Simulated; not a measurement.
Program: an electronic-structure code.

Input:

```yaml
crystal:
  lattice:
    - [-2.29, -3.966396, 0.0]
    - [3.435, -1.983198, 0.0]
    - [0.0, 0.0, 7.17686]
  atoms:
    - { symbol: Be, position: [0.75219705, 0.48131902, 0.0087538] }
    - { symbol: Be, position: [0.53277625, 0.31784097, 0.26413062] }
    - { symbol: Be, position: [0.76362161, 0.43469041, 0.53557733] }
    - { symbol: Be, position: [0.55700902, 0.26659181, 0.79237408] }
    - { symbol: Be, position: [0.26764179, 0.12056145, 0.01176649] }
    - { symbol: Be, position: [0.23658191, 0.84645548, 0.28226591] }
    - { symbol: Be, position: [0.5167361, 0.01120385, 0.53191713] }
    - { symbol: Be, position: [0.33855105, 0.8045191, 0.77494805] }
    - { symbol: Be, position: [0.17922031, 0.62478669, 0.01935493] }
    - { symbol: Be, position: [0.02084535, 0.32771886, 0.28002187] }
    - { symbol: Be, position: [0.29704876, 0.53368462, 0.50070193] }
    - { symbol: Be, position: [0.04828103, 0.3046495, 0.78042858] }
    - { symbol: Be, position: [-0.16635972, -0.01157971, 0.01190622] }
    - { symbol: Be, position: [0.79158662, 0.79115899, 0.30017381] }
    - { symbol: Be, position: [0.06126695, -0.03067109, 0.54473075] }
    - { symbol: Be, position: [0.80007346, 0.79172806, 0.74743706] }
    - { symbol: B, position: [0.5086351, 0.77813841, 0.12352368] }
basis:
  ecutwfc: 420.0
kpoints:
  mp_grid: { grid: [2, 3, 2] }
hamiltonian:
  xc: pbe
scf:
  occupations: { method: fermi_dirac, width: 0.1 }
  lower_state_search: "off"
  max_iter: 92
md:
  timestep: 1.5
  n_steps: 25
  ensemble: nvt_langevin
  temperature: 840.0
  initial_velocities: maxwell_boltzmann
  seed: 230354
  pressure: 1.0
```

Command:

```bash
$ dft run input.yaml --threads 1 --pin off --max-ram 3072MiB --backend cpu --events-out ev --progress --plain --runs-dir out
```

**Question.** What happens when this is run?

**Answer.** The program refused the input.

```
Error: invalid value for `md.pressure`: only applies to ensemble: npt_langevin — drop it or switch ensemble
```

Time and hardware: the PBE dynamics run behind this (17 atoms in its input) lasted 0.03 s of wall time on one thread of Arm Neoverse V1. The host was shared with other jobs. The program was a development build.
